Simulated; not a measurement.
Reactions of CH5ClOSi (`O[SiH2]CCl`).

Gas-phase electronic energies from the program, PBE0-D4/def2-TZVP geometries. CCSD(T)/CBS is the MP2 limit (def2-TZVPP, def2-QZVPP) plus CCSD(T) − MP2 in def2-TZVPP, frozen cores. This one scheme is used for every species. Functionals use def2-TZVPP. Elements past krypton have def2 core potentials. For Br, In, Sb outer-core shells are correlated without core-valence functions, which leaves a few kJ/mol of doubt a bond. Scalar relativity is left out up to krypton. Each species was taken in one conformer, which may not be the lowest.

```json
{"reaction": "`O[SiH2]CCl` + `FB(F)Br` → `O[SiH2]B(F)Br` + `FCCl`", "CCSD(T)/CBS(def2) (kcal/mol)": "58.1"}
{"reaction": "`O[SiH2]CCl` → `CO[SiH2]Cl`", "CCSD(T)/CBS(def2) (kcal/mol)": "-19.4"}
{"reaction": "`O[SiH2]CCl` + H₂ → `C[SiH2]O` + HCl", "CCSD(T)/CBS(def2) (kcal/mol)": "?"}
{"reaction": "`O[SiH2]CCl` + CH₃NH₂ → `CN[SiH2]CCl` + H₂O", "CCSD(T)/CBS(def2) (kcal/mol)": "9.2"}
{"reaction": "`O[SiH2]CCl` + NH₃ → `N[SiH2]CCl` + H₂O", "CCSD(T)/CBS(def2) (kcal/mol)": "10.1"}
{"reaction": "`O[SiH2]CCl` + `[SiH3]C1(Cl)C=C1` → `O[SiH]([SiH3])CCl` + `ClC1C=C1`", "CCSD(T)/CBS(def2) (kcal/mol)": "?"}
{"reaction": "`O[SiH2]CCl` + `[OH][In]([SH])[SH]` → `S[SiH2]CCl` + `[OH][In]([OH])[SH]`", "CCSD(T)/CBS(def2) (kcal/mol)": "23.2"}
{"reaction": "`O[SiH2]CCl` + `Cl[BH][SbH2]` → `ClC[SiH2][SbH2]` + `OBCl`", "CCSD(T)/CBS(def2) (kcal/mol)": "-18.6"}
{"reaction": "`O[SiH2]CCl` + `CC` → `CC[SiH2]O` + `CCl`", "CCSD(T)/CBS(def2) (kcal/mol)": "?"}
{"reaction": "`O[SiH2]CCl` + CH₃NH₂ → `CN[SiH2]O` + `CCl`", "CCSD(T)/CBS(def2) (kcal/mol)": "-16.1"}
```

(1) Fill in the missing values. (Estimate.)

Largest T1 diagnostic: 0.016, for `[OH][In]([OH])[SH]`.

Results:

(1) The program gave: `O[SiH2]CCl` + H₂ → `C[SiH2]O` + HCl: -21.7 kcal/mol; `O[SiH2]CCl` + `[SiH3]C1(Cl)C=C1` → `O[SiH]([SiH3])CCl` + `ClC1C=C1`: +0.5 kcal/mol; `O[SiH2]CCl` + `CC` → `CC[SiH2]O` + `CCl`: +1.4 kcal/mol.

Wall-clock times of runs on species here (2 to 13 atoms): PBE0-D4/def2-TZVPP single point (26 runs), 0.05 to 5.5 s each; PBE0-D4/def2-TZVP relaxation (25 runs), 0.15 to 55 s each; MP2/def2-QZVPP single point (17 runs), 4.9 to 32 s each; PBE0-D4/def2-TZVP vibrational analysis (22 runs), 0.15 s to 2.4 min each. They ran on 2 to 4 threads of various AMD EPYC, Arm Neoverse and Intel Xeon processors (where recorded). Some hosts were shared, so the times are rough. The program was a development build.
